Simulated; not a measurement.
Ba XLIII, 14 electrons, occupied as [Ne] 3s2 3p2. All-electron calculation, scalar-relativistic Kohn-Sham, SCAN, spin-polarised, spherical densities, finite nucleus; open shells are filled with parallel spins first (spin-orbit coupling, left out, can overturn this in heavy ions); meta-GGA in the generalised Kohn-Sham scheme; Fermi nuclear charge, rms radius 4.8378 fm. Program: a radial shooting solver on a logarithmic mesh with Libxc functionals.

Normalised radial functions P(r) = r R(r), r in bohr:

r	2p up	3s down
0.001115	0.0088	0.1972
0.001247	0.0107	0.2167
0.001384	0.0128	0.2363
0.001547	0.0156	0.2592
0.001717	0.0187	0.2820
0.001921	0.0227	0.3085
0.002148	0.0276	0.3370
0.002384	0.0331	0.3652
0.002666	0.0402	0.3974
0.002958	0.0481	0.4291
0.003309	0.0585	0.4649
0.003672	0.0701	0.4995
0.004107	0.0851	0.5381
0.004593	0.1032	0.5776
0.005097	0.1234	0.6145
0.005701	0.1494	0.6540
0.006326	0.1782	0.6896
0.007075	0.2152	0.7259
0.007851	0.2560	0.7563
0.008781	0.3080	0.7842
0.009822	0.3696	0.8053
0.0109	0.4367	0.8167
0.01219	0.5211	0.8181
0.01353	0.6118	0.8070
0.01513	0.7244	0.7789
0.01679	0.8439	0.7355
0.01878	0.9896	0.6674
0.021	1.1535	0.5747
0.0233	1.3219	0.4650
0.02607	1.5198	0.3205
0.02892	1.7178	0.1619
0.03235	1.9422	-0.0331
0.0359	2.1563	-0.2325
0.04015	2.3867	-0.4604
0.04491	2.6081	-0.6917
0.04983	2.7962	-0.8976
0.05574	2.9685	-1.0943
0.06185	3.0888	-1.2364
0.06917	3.1636	-1.3263
0.07676	3.1725	-1.3341
0.08585	3.1091	-1.2445
0.09603	2.9666	-1.0423
0.1066	2.7656	-0.7519
0.1192	2.4840	-0.3386
0.1322	2.1761	0.1174
0.1479	1.8149	0.6542
0.1641	1.4728	1.1488
0.1836	1.1211	1.6280
0.2053	0.8083	1.9969
0.2278	0.5644	2.2015
0.2548	0.3600	2.2522
0.2828	0.2212	2.1436
0.3163	0.1206	1.8875
0.3509	0.0631	1.5635
0.3925	0.0284	1.1792
0.4391	0.0114	0.8147
0.4872	0.0043	0.5309
0.5449	0.0013	0.3031
0.6046	0.0004	0.1628
0.6763	0.0001	0.0739
0.7504	0.0000	0.0314
0.8394	0.0000	0.0108

2p up: eigenvalue -7875.5 eV, 0 radial nodes, <r> = 0.0945 bohr, 90 % of the charge inside 0.153 bohr. 3s down: eigenvalue -3332.3 eV, 2 radial nodes at r = 0.0318, 0.129 bohr, <r> = 0.263 bohr, 90 % of the charge inside 0.381 bohr.

Empty levels of this run are not shown, since the potential may be unsettled where no density lies.

Run time: the calculation behind this needed 0.12 s (wall time) on one thread of Arm Neoverse V2. The host was shared with other jobs, which can slow a run.
